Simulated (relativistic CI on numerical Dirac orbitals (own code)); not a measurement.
Electric-dipole lines of Og⁷¹⁺

Calculated at this level of theory: Dirac-Coulomb-Breit CI, separate exchange-only KLI orbitals for each configuration, model QED (radiative potential, 1s self-energy scaled to tabulated hydrogen-like ionisation energies up to Z = 110 and extrapolated), unscaled Slater integrals (own radial code, finite nucleus).

CI space (outside the closed core [Ar] 3d10): 4s2 4p6 4d10 4f, 4s2 4p6 4d9 4f2, 4s2 4p6 4d10 5s, 4s2 4p5 4d10 4f2, 4s2 4p4 4d10 4f3, 4s2 4p6 4d10 5p, 4s2 4p6 4d9 4f 5s, 4s2 4p6 4d8 4f2 5s, 4s 4p6 4d10 4f2, 4s2 4p6 4d9 5s2, 4s2 4p6 4d10 5d, 4s2 4p6 4d9 4f 5p, 4s2 4p6 4d10 5f, 4s2 4p6 4d9 5s 5p, 4s2 4p6 4d8 4f 5s2, 4s2 4p6 4d10 5g. Levels of other configurations are missing.

| λ vac (Å) | Lower | Upper | A (s⁻¹) | gf | Branching (%) |
| --- | --- | --- | --- | --- | --- |
| 18.245 | 4s2 4p6 4d10 4f 2F°_5/2 [1] | 4s2 4p6 4d9 4f2 2F_5/2 [79] | 1.73e+13 | 5.17e+00 | 100.0 |
| 18.299 | 4s2 4p6 4d10 4f 2F°_7/2 [2] | 4s2 4p6 4d9 4f2 2D_5/2 [100] | 5.52e+12 | 1.66e+00 | 100.0 |
| 18.364 | 4s2 4p6 4d10 4f 2F°_7/2 [2] | 4s2 4p6 4d9 4f2 2D_5/2 [97] | 1.17e+13 | 3.56e+00 | 99.9 |
| 18.378 | 4s2 4p6 4d10 4f 2F°_5/2 [1] | 4s2 4p6 4d9 4f2 2D_3/2 [76] | 1.26e+13 | 2.55e+00 | 100.0 |
| 18.444 | 4s2 4p6 4d10 4f 2F°_7/2 [2] | 4s2 4p6 4d9 4f2 2F_7/2 [96] | 1.80e+13 | 7.34e+00 | 99.9 |
| 18.480 | 4s2 4p6 4d10 4f 2F°_7/2 [2] | 4s2 4p6 4d9 4f2 2G_9/2 [95] | 3.51e+12 | 1.80e+00 | 100.0 |
| 18.638 | 4s2 4p6 4d10 4f 2F°_7/2 [2] | 4s2 4p6 4d9 4f2 2G_9/2 [94] | 9.49e+12 | 4.94e+00 | 100.0 |
| 19.070 | 4s2 4p6 4d10 4f 2F°_5/2 [1] | 4s2 4p6 4d9 4f2 2G_7/2 [71] | 7.67e+12 | 3.34e+00 | 100.0 |
| 20.879 | 4s2 4p6 4d9 4f2 2L_17/2 [23] | 4s2 4p5 4d10 4f2 2K°_15/2 [129] | 5.12e+12 | 5.35e+00 | 74.4 |
| 20.921 | 4s2 4p6 4d9 4f2 2K_13/2 [6] | 4s2 4p5 4d10 4f2 2I°_11/2 [113] | 5.27e+12 | 4.15e+00 | 76.0 |
| 20.933 | 4s2 4p6 4d9 4f2 4K_15/2 [16] | 4s2 4p5 4d10 4f2 4I°_13/2 [123] | 5.15e+12 | 4.74e+00 | 74.7 |
| 20.971 | 4s2 4p6 4d9 4f2 2I_11/2 [8] | 4s2 4p5 4d10 4f2 4H°_9/2 [115] | 3.84e+12 | 2.53e+00 | 55.2 |
| 20.978 | 4s2 4p6 4d9 4f2 4H_13/2 [21] | 4s2 4p5 4d10 4f2 4G°_11/2 [125] | 4.77e+12 | 3.78e+00 | 69.2 |
| 21.043 | 4s2 4p6 4d9 4f2 2H_9/2 [13] | 4s2 4p5 4d10 4f2 2G°_7/2 [119] | 4.81e+12 | 2.55e+00 | 69.0 |
| 23.442 | 4s2 4p6 4d10 4f 2F°_5/2 [1] | 4s2 4p6 4d9 4f2 2G_7/2 [46] | 4.19e+12 | 2.76e+00 | 100.0 |
| 23.469 | 4s2 4p6 4d10 4f 2F°_5/2 [1] | 4s2 4p6 4d9 4f2 2D_3/2 [45] | 3.41e+12 | 1.13e+00 | 100.0 |
| 23.531 | 4s2 4p6 4d10 4f 2F°_7/2 [2] | 4s2 4p6 4d9 4f2 2D_5/2 [64] | 2.77e+12 | 1.38e+00 | 99.9 |
| 23.709 | 4s2 4p6 4d10 4f 2F°_7/2 [2] | 4s2 4p6 4d9 4f2 2F_7/2 [63] | 3.24e+12 | 2.19e+00 | 99.1 |
| 23.924 | 4s2 4p6 4d10 4f 2F°_5/2 [1] | 4s2 4p6 4d9 4f2 4G_5/2 [44] | 2.59e+12 | 1.33e+00 | 100.0 |
| 24.137 | 4s2 4p6 4d10 4f 2F°_7/2 [2] | 4s2 4p6 4d9 4f2 2G_9/2 [61] | 1.80e+12 | 1.58e+00 | 100.0 |

Terms are leading LS components. Brackets give the number of a level in order of energy, since labels repeat. The list gives strong lines, with weight on those to low levels, without lines whose two gauges differ by over a factor of 2.5, among the lowest 200 of 1951 levels, so that lines to higher ones, which can be the strongest, are missing. Levels whose partners in the same complex of configurations lie outside the list can be far off, and so can their lines. Rates are taken at the computed energies, electric ones in the length gauge.

At this charge energies of transitions that change n are usually good to better than 1 %, and those within a shell (Δn = 0) to a few per cent.

LS names give the leading component of a level, which can be under half, so a name can repeat, a term be missing and a line seem to break the LS rules.

The run behind this needed 1.1 s of wall time on one thread (processor not recorded).
